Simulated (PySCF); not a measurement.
# Two-photon absorption: `S1C=C(Cl)P=C1Br`, C$_{3}$HBrClPS

Cartesian coordinates in Å; atom numbers follow the order of the lines, from 1:
```xyz
8

Cl   -2.490    1.354    0.640
C    -0.966    0.566    0.490
C    -0.883   -0.738    0.131
S     0.693   -1.397    0.018
C     1.476    0.078    0.464
Br    3.361    0.057    0.544
P     0.533    1.472    0.809
H    -1.715   -1.382   -0.085
```

Level of theory: PySCF, TDDFT PBE0/aug-cc-pVDZ excited states, vertical, gas phase. Geometry: GFN2-xTB.

The calculation is non-relativistic, which matters for the atoms heavier than Zn.

Q: How strongly do the lowest singlets absorb one photon, and two photons of half the energy?

A: δ for parallel linear polarisation; σ at the peak of a Lorentzian of half width 0.1 eV, single beam; Ω is circular over linear.
| state | E (eV) | f | photon λ (nm) | δ (au) | σ (GM) | Ω | main |
| --- | --- | --- | --- | --- | --- | --- | --- |
| S1 | 4.38 | 0.075 | 567 | 27.3 | 0.19 | 1.30 | HOMO→LUMO 0.76, HOMO−1→LUMO 0.20 |
| S2 | 4.72 | 0.100 | 526 | 134 | 1.09 | 0.77 | HOMO−1→LUMO 0.66, HOMO→LUMO 0.21 |
| S3 | 4.89 | 0.000 | 508 | 3.9 | 0.03 | 1.50 | HOMO→LUMO+1 0.97 |
| S4 | 5.29 | 0.000 | 468 | 1.02 | 0.01 | 1.50 | HOMO→LUMO+3 0.49, HOMO−2→LUMO 0.46 |
| S5 | 5.33 | 0.003 | 465 | 1.55 | 0.02 | 1.50 | HOMO−2→LUMO 0.42, HOMO→LUMO+3 0.37 |

Among these, the strongest one-photon state is S2, the strongest two-photon state S2, with a dipole change of 0.3 D (relaxed, norm of the difference vector).

Time and hardware: the PySCF run behind this (8 atoms in its input) took 28 s (wall time) on one thread of Arm Neoverse V2. The host was shared with other jobs, which can slow a run.
